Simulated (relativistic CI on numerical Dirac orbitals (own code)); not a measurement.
**Energy levels of Ts110+**

These numbers are calculated, not measured: Dirac-Coulomb-Breit CI, KLI orbitals optimised for each configuration, model QED, unscaled Slater integrals (own radial code, finite nucleus).

Configurations in the expansion (outside the closed core 1s2): 2s²2p³, 2s2p⁴, 2p⁵, 2s²2p²3s, 2s²2p²3p, 2s²2p²3d, 2p⁴3s, 2s2p³3s, 2p⁴3p, 2s²2p²4s, 2s²2p3s², 2s²2p²4p, 2p⁴3d, 2s2p³3p, 2s²2p²4d, 2s²2p²4f. Levels of other configurations are missing.

The lowest level is 2s²2p³ ²P°3/2, with 50 % of that term; Hund's rules for 2s²2p³ give ⁴S° with J = 3/2, of which the calculation keeps J, while another term leads.

```csv
No.,Configuration,Term,J,E (eV),%,Lifetime (s)
1,2s²2p³,²P°,3/2,0.0,50,
2,2s²2p³,⁴S°,3/2,14393.3,56,4.65e-14
3,2s²2p³,²D°,5/2,14400.5,100,2.15e-13
4,2s²2p³,²P°,1/2,14527.0,100,8.59e-14
5,2s2p⁴(3P),⁴P,5/2,14955.8,67,1.89e-15
6,2s2p⁴(1S),²S,1/2,15176.8,66,5.80e-16
7,2s2p⁴(3P),²P,3/2,15182.0,55,2.99e-16
8,2p²(3P)3s,⁴P,1/2,20227.1,45,3.56e-16
9,2p²(1S)3p,²P°,1/2,20399.4,48,2.49e-14
10,2p²(1S)3p,²P°,3/2,24645.7,37,3.43e-15
11,2p²(1S)3d,²D,3/2,24789.0,44,5.32e-16
12,2p²(1S)3d,²D,5/2,25582.4,38,1.01e-16
13,2s²2p³,²P°,3/2,29041.5,50,1.29e-14
14,2s2p⁴(3P),⁴P,3/2,29463.8,88,5.91e-16
15,2s2p⁴(1D),²D,5/2,29492.1,67,5.99e-16
16,2s2p⁴(1D),²D,3/2,29661.1,59,2.53e-16
17,2s2p⁴(3P),²P,1/2,29666.7,66,2.51e-16
18,2p⁵,²P°,3/2,30304.6,99,2.00e-16
19,2p²(3P)4s,⁴P,1/2,31651.2,45,5.30e-16
20,2p²(1S)4p,²P°,1/2,31719.2,48,8.57e-16
21,2p²(1S)4p,²P°,3/2,33450.8,37,3.96e-15
22,2p²(1S)4d,²D,3/2,33506.3,44,7.67e-16
23,2p²(1S)4d,²D,5/2,33847.0,38,2.27e-16
24,2p²(1S)4f,²F°,5/2,33866.4,43,4.30e-16
25,2p²(1S)4f,²F°,7/2,34018.3,39,4.54e-16
26,2p²(3P)3s,⁴P,3/2,34677.8,88,6.22e-16
27,2p²(1D)3s,²D,5/2,34682.9,66,5.58e-16
28,2p²(3P)3s,²P,1/2,34697.0,67,2.70e-16
29,2p²(1D)3s,²D,3/2,34702.3,64,2.83e-16
30,2p²(3P)3p,⁴P°,1/2,34834.6,50,2.34e-14
31,2p²(3P)3p,⁴D°,3/2,34834.9,51,2.47e-14
32,2p²(1D)3p,²F°,5/2,34835.8,51,2.80e-14
33,2p²(3P)3p,²P°,3/2,34982.2,42,7.30e-15
34,2s2p³(2P°)<3P°>3s,⁴P°,5/2,35173.6,50,7.08e-16
35,2s2p³(2P°)<3P°>3s,²P°,3/2,35248.3,34,2.91e-16
36,2s2p³(2P°)<3P°>3p,²D,5/2,35354.7,28,1.94e-16
37,2s2p³(2P°)<3P°>3p,⁴P,3/2,35367.0,30,4.76e-16
38,2s2p³(2P°)<1P°>3s,²P°,1/2,35375.8,44,1.82e-16
39,2s2p³(2P°)<1P°>3s,²P°,3/2,35414.0,42,2.98e-16
40,2s2p³(2P°)<1P°>3p,²P,1/2,35541.6,37,1.37e-16
41,2s2p³(2P°)<1P°>3p,²D,3/2,35542.7,37,1.90e-16
42,2p²(3P)3p,⁴D°,5/2,39082.4,49,3.25e-15
43,2p²(1D)3p,²F°,7/2,39083.4,66,3.31e-15
44,2p²(1D)3p,²P°,1/2,39085.9,38,3.27e-15
45,2p²(3P)3p,²D°,3/2,39086.2,51,3.29e-15
```

Energies count from the lowest computed level; ° marks odd parity; lifetimes are radiative, by E1, M1, E2, M2 decay to levels of this space only. Percentages are summed over parent terms; the parents shown are those of the largest component, closed shells are left out there, and <> holds an intermediate term.

The mean weight of the leading LS term, summed over parents, in these 45 levels is 54 %, and that of the leading jj configuration (from the same eigenvectors) 100 %, so jj coupling describes them better and the LS labels are nominal.

At this charge energies of transitions that change n are usually good to better than 1 %, and those within a shell (Δn = 0) to a few per cent.

LS names give the leading component of a level, which can be under half, so a name can repeat, a term be missing and a line seem to break the LS rules.

Run time: the calculation behind this took 0.49 s of wall time on one thread (processor not recorded).
